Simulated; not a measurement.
Geometry optimisation, DFT PBEsol, scalar-relativistic, plane waves, PAW.

input.yaml

```yaml
crystal:
  lattice:
    - [7.67918, 0.0, 0.0]
    - [0.0, 7.67918, 0.0]
    - [0.0, 0.0, 19.254362]
  atoms:
    - { symbol: H, position: [0.409392, 0.0, 0.0519363] }
    - { symbol: H, position: [0.090608, 0.0, 0.0519363] }
    - { symbol: H, position: [0.909392, 0.0, 0.0519363] }
    - { symbol: H, position: [0.590608, 0.0, 0.0519363] }
    - { symbol: H, position: [0.409392, 0.5, 0.0519363] }
    - { symbol: H, position: [0.090608, 0.5, 0.0519363] }
    - { symbol: H, position: [0.909392, 0.5, 0.0519363] }
    - { symbol: H, position: [0.590608, 0.5, 0.0519363] }
    - { symbol: Si, position: [0.25, 0.0, 0.0968871] }
    - { symbol: Si, position: [0.75, 0.0, 0.0968871] }
    - { symbol: Si, position: [0.25, 0.5, 0.0968871] }
    - { symbol: Si, position: [0.75, 0.5, 0.0968871] }
    - { symbol: Si, position: [0.25, 0.25, 0.1673906] }
    - { symbol: Si, position: [0.75, 0.25, 0.1673906] }
    - { symbol: Si, position: [0.25, 0.75, 0.1673906] }
    - { symbol: Si, position: [0.75, 0.75, 0.1673906] }
    - { symbol: Si, position: [0.0, 0.25, 0.2378941] }
    - { symbol: Si, position: [0.5, 0.25, 0.2378941] }
    - { symbol: Si, position: [0.0, 0.75, 0.2378941] }
    - { symbol: Si, position: [0.5, 0.75, 0.2378941] }
    - { symbol: Si, position: [0.0, 0.0, 0.3083977] }
    - { symbol: Si, position: [0.5, 0.0, 0.3083977] }
    - { symbol: Si, position: [0.0, 0.5, 0.3083977] }
    - { symbol: Si, position: [0.5, 0.5, 0.3083977] }
    - { symbol: Si, position: [0.25, 0.0969069, 0.3768237] }
    - { symbol: Si, position: [0.75, 0.0969069, 0.3768237] }
    - { symbol: Si, position: [0.25, 0.4030931, 0.3581266] }
    - { symbol: Si, position: [0.75, 0.4030931, 0.3581266] }
    - { symbol: H, position: [0.25, 0.4689802, 0.4287009] }
    - { symbol: H, position: [0.75, 0.4689802, 0.4287009] }
    - { symbol: "N", position: [0.0156351, 0.2590422, 0.4842727] }
    - { symbol: F, position: [0.1562521, 0.1492469, 0.4949456] }
    - { symbol: F, position: [0.0404093, 0.4357142, 0.4949456] }
    - { symbol: F, position: [-0.1497562, 0.1921655, 0.4949456] }
basis:
  ecutwfc: 420.0
kpoints:
  mp_grid: { grid: [2, 2, 1] }
hamiltonian:
  xc: pbesol
  pseudopotentials: { kind: paw, paw: { folder: soft_1 } }
scf:
  occupations: { method: gaussian, width: 0.02 }
  lower_state_search: "off"
relax:
  f_tol: 0.03
  max_steps: 60
  adjacent_minimum: "off"
  constraints: [{ sites: [0, 1, 2, 3, 4, 5, 6, 7, 8, 9, 10, 11] }]
output:
  write_density: true
  write_potential: true
  elf: true
  volumetric_format: npy
```

Launched with:

```bash
$ dft run input.yaml --threads 2 --pin off --max-ram 5120MiB --backend cpu --events-out ev --progress --plain --runs-dir out
```

Q: Where does it end, and by what steps?

A: It converged. The force dipped under the threshold on the way, but the program's further checks kept it going. Limits of this set-up: coarse k mesh, thin slab, slab without dipole correction, no dispersion correction for a molecule that may bind weakly, PAW files made for another functional. After 32 steps the energy has fallen by 3.886 eV; F33 moved furthest, 1.99 Å.

| step | energy less start (eV) | largest force component (eV/Å) | accepted |
| --- | --- | --- | --- |
| 0 | 0.0000 | 7.022 | yes |
| 2 | -2.9277 | 2.392 | yes |
| 4 | -3.5711 | 0.321 | yes |
| 6 | -3.7225 | 0.194 | yes |
| 8 | -3.8363 | 0.237 | yes |
| 10 | -3.8497 | 0.062 | yes |
| 12 | -3.8586 | 0.061 | yes |
| 14 | -3.8735 | 0.285 | yes |
| 16 | -3.8796 | 0.056 | yes |
| 18 | -3.8811 | 0.028 | yes |
| 20 | -3.8821 | 0.057 | yes |
| 22 | -3.8830 | 0.061 | yes |
| 24 | -3.8838 | 0.094 | yes |
| 26 | -3.8847 | 0.062 | yes |
| 28 | -3.8852 | 0.063 | yes |
| 30 | -3.8856 | 0.029 | yes |
| 32 | -3.8864 | 0.019 | yes |

```xyz
34
Lattice="7.6792 0.0000 0.0000 0.0000 7.6792 0.0000 0.0000 0.0000 19.2544" Properties=species:S:1:pos:R:3
H 3.144 0.000 1.000
H 0.696 0.000 1.000
H 6.983 0.000 1.000
H 4.535 0.000 1.000
H 3.144 3.840 1.000
H 0.696 3.840 1.000
H 6.983 3.840 1.000
H 4.535 3.840 1.000
Si 1.920 0.000 1.865
Si 5.759 0.000 1.865
Si 1.920 3.840 1.865
Si 5.759 3.840 1.865
Si 1.994 1.928 3.136
Si 5.858 1.908 3.163
Si 1.880 5.766 3.272
Si 5.722 5.756 3.244
Si 0.114 1.941 4.520
Si 3.912 1.942 4.427
Si -0.069 5.782 4.663
Si 3.809 5.765 4.643
Si -0.383 0.053 6.009
Si 3.802 0.109 5.863
Si -0.086 3.790 5.942
Si 3.854 3.756 5.901
Si 1.695 0.860 6.521
Si 5.527 0.624 7.481
Si 1.878 3.175 7.040
Si 5.710 3.040 7.153
H 1.944 3.426 8.522
H 5.723 3.709 8.503
N 0.099 1.359 10.255
F 0.963 0.285 10.082
F 0.854 2.198 11.061
F -0.810 0.847 11.157
```

Whether the end is a true minimum wasn't checked by a vibrational analysis.

Time of the run: 6.9 min on 2 threads of Arm Neoverse V2, on a shared host, peak memory 1.7 GiB.
